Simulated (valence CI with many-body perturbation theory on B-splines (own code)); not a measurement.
# E1 line list for Ds94+

Calculated by valence CI with perturbative core correlation (CI+MBPT): six valence electrons over a frozen Dirac-Fock core [Ne], a basis of 9 s, 9 p, 8 d, 6 f, 3 g, 1 h functions for each j, with the one-electron correlation potential Σ1 (screened to all orders), the two-electron term Σ2, the three-electron term Σ3, Breit, model QED; selected single and double excitations, second order for the rest, scaled by the run's own slope (own B-spline code, finite nucleus).

The last digits are not significant, and no measured levels were compared; by estimate large intervals hold to a few tenths of a per cent, small ones and those within an open d or f shell to about a per cent. Among the levels kept, up to 1600 cm⁻¹ of a level comes from second order outside the variational space, and about a tenth of that is noise between levels of different J, which matters for small intervals.

Lines 101 to 150 of 176 in falling wavelength, among levels below 28532 × 10³ cm⁻¹, chosen from the strongest by gf and those to the six lowest levels. Wavelengths and rates use the calculated energies. Electric multipoles are in the length gauge with retardation, E1 and E2 with the static RPA response of the core. Weak lines are less certain than strong ones. Lines between different terms over intervals too small for the method are left out, as are lines whose strength nearly cancels. The highest levels of a list are the least certain.

Levels are named by their leading jj configuration (3d3/2^4 stands for four electrons in 3d with j = 3/2), which in mixed levels can hold well under half, so a name can repeat and another be missing. Letters in brackets count levels of one name in rising energy.

```csv
λ vac (nm),Upper,Lower,A (s⁻¹),S (a.u.) with core polarisation,S without
1.344,(3s^2 3p1/2^2 3d5/2^2) J=2,(3s^2 3p1/2^2 3p3/2 3d5/2) J=3,7.99e+11,4.78e-03,4.82e-03
1.340,(3s^2 3p1/2^2 3d3/2 3d5/2) J=3,(3s^2 3p1/2^2 3p3/2 3d3/2) J=2,2.40e+12,1.99e-02,2.01e-02
1.336,(3s^2 3p1/2^2 3d3/2 3d5/2) J=2,(3s^2 3p1/2^2 3p3/2 3d3/2) J=1,1.89e+12,1.11e-02,1.12e-02
1.336,(3s^2 3p1/2^2 3p3/2 3d5/2) J=1,(3s^2 3p1/2^2 3p3/2^2) J=0,3.00e+12,1.06e-02,1.06e-02
1.335,(3s^2 3p1/2^2 3d3/2 3d5/2) J=2,(3s^2 3p1/2^2 3p3/2 3d3/2) J=3,8.90e+10,5.22e-04,5.27e-04
1.328,(3s^2 3p1/2^2 3d3/2 3d5/2) J=4,(3s^2 3p1/2^2 3p3/2 3d3/2) J=3,3.14e+12,3.26e-02,3.29e-02
1.322,(3s^2 3p1/2^2 3d3/2 3d5/2) J=1,(3s^2 3p1/2^2 3p3/2 3d3/2) J=0,1.59e+12,5.45e-03,5.50e-03
1.321,(3s^2 3p1/2^2 3d3/2 3d5/2) J=1,(3s^2 3p1/2^2 3p3/2 3d3/2) J=1,1.46e+12,4.99e-03,5.02e-03
1.317,(3s^2 3p1/2^2 3p3/2 3d5/2) J=3,(3s^2 3p1/2^2 3p3/2^2) J=2,5.17e+12,4.08e-02,4.11e-02
1.314,(3s^2 3p1/2^2 3d3/2 3d5/2) J=2,(3s^2 3p1/2^2 3p3/2 3d3/2) J=2,1.15e+12,6.43e-03,6.48e-03
1.312,(3s^2 3p1/2^2 3d5/2^2) J=0,(3s^2 3p1/2^2 3p3/2 3d5/2) J=1,6.92e+12,7.71e-03,7.77e-03
1.306,(3s^2 3p1/2^2 3d5/2^2) J=4,(3s^2 3p1/2^2 3p3/2 3d5/2) J=4,1.60e+12,1.58e-02,1.59e-02
1.305,(3s^2 3p1/2^2 3d5/2^2) J=2,(3s^2 3p1/2^2 3p3/2 3d5/2) J=2,4.01e+12,2.20e-02,2.21e-02
1.299,(3s^2 3p1/2^2 3d3/2 3d5/2) J=1,(3s^2 3p1/2^2 3p3/2 3d3/2) J=2,1.88e+11,6.11e-04,6.15e-04
1.289,(3s^2 3p1/2^2 3p3/2 3d5/2) J=1,(3s^2 3p1/2^2 3p3/2^2) J=2,3.53e+11,1.12e-03,1.13e-03
0.8636,(3s^2 3p1/2^2 3d5/2^2) J=4,(3s^2 3p1/2^2 3p3/2 3d3/2) J=3,6.07e+09,1.74e-05,1.75e-05
0.8539,(3s^2 3p1/2^2 3d5/2^2) J=2,(3s^2 3p1/2^2 3p3/2 3d3/2) J=1,6.99e+09,1.07e-05,1.08e-05
0.8532,(3s^2 3p1/2^2 3d5/2^2) J=2,(3s^2 3p1/2^2 3p3/2 3d3/2) J=3,1.54e+09,2.35e-06,2.37e-06
0.8448,(3s^2 3p1/2^2 3d5/2^2) J=2,(3s^2 3p1/2^2 3p3/2 3d3/2) J=2,2.51e+09,3.73e-06,3.76e-06
0.8294,(3s^2 3p1/2^2 3d5/2^2) J=0,(3s^2 3p1/2^2 3p3/2 3d3/2) J=1,4.32e+08,1.22e-07,1.23e-07
0.5505,(3s^2 3p1/2 3p3/2^3) J=1,(3s^2 3p1/2^2 3p3/2 3d3/2) J=0,8.62e+09,2.13e-06,2.15e-06
0.5503,(3s^2 3p1/2 3p3/2^3) J=1,(3s^2 3p1/2^2 3p3/2 3d3/2) J=1,1.68e+10,4.15e-06,4.20e-06
0.5472,(3s^2 3p1/2 3p3/2^3) J=2,(3s^2 3p1/2^2 3p3/2 3d3/2) J=1,5.66e+10,2.29e-05,2.31e-05
0.5469,(3s^2 3p1/2 3p3/2^3) J=2,(3s^2 3p1/2^2 3p3/2 3d3/2) J=3,1.11e+08,4.49e-08,4.51e-08
0.5465,(3s^2 3p1/2 3p3/2^3) J=1,(3s^2 3p1/2^2 3p3/2 3d3/2) J=2,5.88e+07,1.42e-08,1.41e-08
0.5434,(3s^2 3p1/2 3p3/2^3) J=2,(3s^2 3p1/2^2 3p3/2 3d3/2) J=2,4.91e+10,1.95e-05,1.97e-05
0.5029,(3s 3p1/2^2 3p3/2^2 3d3/2) J=4,(3s^2 3p1/2^2 3p3/2 3d5/2) J=3,2.86e+11,1.61e-04,1.63e-04
0.4984,(3s 3p1/2^2 3p3/2^2 3d3/2) J=3,(3s^2 3p1/2^2 3p3/2 3d5/2) J=2,1.14e+11,4.86e-05,4.91e-05
0.4961,(3s 3p1/2^2 3p3/2^2 3d3/2) J=2 [b],(3s^2 3p1/2^2 3p3/2 3d5/2) J=1,1.64e+11,4.93e-05,4.99e-05
0.4170,(3s 3p1/2^2 3p3/2^2 3d3/2) J=2 [a],(3s^2 3p1/2^2 3p3/2 3d3/2) J=1,9.11e+12,1.63e-03,1.65e-03
0.4169,(3s 3p1/2^2 3p3/2^2 3d3/2) J=2 [a],(3s^2 3p1/2^2 3p3/2 3d3/2) J=3,5.87e+10,1.05e-05,1.06e-05
0.4163,(3s 3p1/2^2 3p3/2^2 3d3/2) J=1 [a],(3s^2 3p1/2^2 3p3/2 3d3/2) J=0,1.06e+13,1.13e-03,1.14e-03
0.4162,(3s 3p1/2^2 3p3/2^2 3d3/2) J=1 [a],(3s^2 3p1/2^2 3p3/2 3d3/2) J=1,7.40e+12,7.90e-04,7.98e-04
0.4149,(3s 3p1/2^2 3p3/2^2 3d3/2) J=2 [a],(3s^2 3p1/2^2 3p3/2 3d3/2) J=2,4.18e+12,7.36e-04,7.42e-04
0.4146,(3s 3p1/2^2 3p3/2^2 3d3/2) J=3,(3s^2 3p1/2^2 3p3/2 3d3/2) J=3,1.02e+12,2.51e-04,2.53e-04
0.4141,(3s 3p1/2^2 3p3/2^2 3d3/2) J=1 [a],(3s^2 3p1/2^2 3p3/2 3d3/2) J=2,3.57e+11,3.76e-05,3.78e-05
0.4138,(3s 3p1/2^2 3p3/2^2 3d3/2) J=4,(3s^2 3p1/2^2 3p3/2 3d3/2) J=3,2.01e+13,6.34e-03,6.40e-03
0.4138,(3s^2 3p1/2 3p3/2^2 3d3/2) J=1 [a],(3s^2 3p1/2^2 3p3/2^2) J=0,3.95e+12,4.14e-04,4.18e-04
0.4126,(3s 3p1/2^2 3p3/2^2 3d3/2) J=3,(3s^2 3p1/2^2 3p3/2 3d3/2) J=2,2.00e+13,4.86e-03,4.90e-03
0.4115,(3s 3p1/2^2 3p3/2^3) J=2,(3s^2 3p1/2^2 3p3/2^2) J=2,3.20e+13,5.51e-03,5.56e-03
0.4112,(3s 3p1/2^2 3p3/2^2 3d3/2) J=1 [b],(3s^2 3p1/2^2 3p3/2 3d3/2) J=0,6.05e+11,6.23e-05,6.33e-05
0.4111,(3s 3p1/2^2 3p3/2^2 3d3/2) J=1 [b],(3s^2 3p1/2^2 3p3/2 3d3/2) J=1,1.21e+12,1.25e-04,1.26e-04
0.4106,(3s^2 3p1/2 3p3/2 3d3/2^2) J=2,(3s^2 3p1/2^2 3p3/2 3d3/2) J=1,2.70e+12,4.61e-04,4.65e-04
0.4104,(3s^2 3p1/2 3p3/2 3d3/2^2) J=2,(3s^2 3p1/2^2 3p3/2 3d3/2) J=3,6.68e+11,1.14e-04,1.15e-04
0.4101,(3s^2 3p1/2 3p3/2^2 3d3/2) J=1 [b],(3s^2 3p1/2^2 3p3/2^2) J=0,1.05e+13,1.07e-03,1.08e-03
0.4092,(3s^2 3p1/2 3p3/2^2 3d3/2) J=1 [a],(3s^2 3p1/2^2 3p3/2^2) J=2,7.77e+12,7.89e-04,7.95e-04
0.4090,(3s 3p1/2^2 3p3/2^2 3d3/2) J=1 [b],(3s^2 3p1/2^2 3p3/2 3d3/2) J=2,2.54e+13,2.58e-03,2.60e-03
0.4089,(3s^2 3p1/2 3p3/2 3d3/2^2) J=1,(3s^2 3p1/2^2 3p3/2 3d3/2) J=0,3.08e+12,3.12e-04,3.14e-04
0.4087,(3s^2 3p1/2 3p3/2 3d3/2^2) J=1,(3s^2 3p1/2^2 3p3/2 3d3/2) J=1,8.06e+11,8.15e-05,8.20e-05
0.4085,(3s^2 3p1/2 3p3/2 3d3/2^2) J=2,(3s^2 3p1/2^2 3p3/2 3d3/2) J=2,5.90e+12,9.92e-04,1.00e-03
```

Run time: the run behind this took 6.9 min on one thread of Intel Xeon at 2.3 GHz. The host was shared with other jobs.
